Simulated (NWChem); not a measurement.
Species: BNH6O2; SMILES of its parts N.OBO

```xyz
10

B      0.0728    -0.1548    -0.5370
H      0.0480     0.0556    -1.7569
O      1.3379    -0.5433    -0.0109
H      1.2012    -1.3191     0.5403
O     -1.0369    -0.8749    -0.0012
H     -1.5861    -1.2239    -0.7047
N     -0.1067     1.4229     0.0977
H     -0.9285     1.9035    -0.2673
H      0.7260     1.9726    -0.1132
H     -0.1926     1.3471     1.1127
```
Atoms are numbered in this order, from 1.

Structure relaxed at the PBE0/def2-SVP level.

 Unshifted, non-relativistic core excitations; the lowest 4 roots alone, so stronger bands may lie above.

Question: List the first N K-edge excitations from BHandHLYP/6-311G** (spherical d), restricted-window TDA (NWChem).

Answer: 
```json
[
 {"state": "S1", "energy (eV)": "400.6", "dipole oscillator strength": "0.0161", "leading excitation (squared amplitude)": "1s of atom 7 or its equivalents → LUMO (0.93)"},
 {"state": "S2", "energy (eV)": "401.6", "dipole oscillator strength": "0.0469", "leading excitation (squared amplitude)": "1s of atom 7 or its equivalents → LUMO+2 (0.35)"},
 {"state": "S3", "energy (eV)": "401.7", "dipole oscillator strength": "0.0472", "leading excitation (squared amplitude)": "1s of atom 7 or its equivalents → LUMO+3 (0.67)"},
 {"state": "S4", "energy (eV)": "404.9", "dipole oscillator strength": "0.0007", "leading excitation (squared amplitude)": "1s of atom 7 or its equivalents → LUMO+1 (0.63)"}
]
```
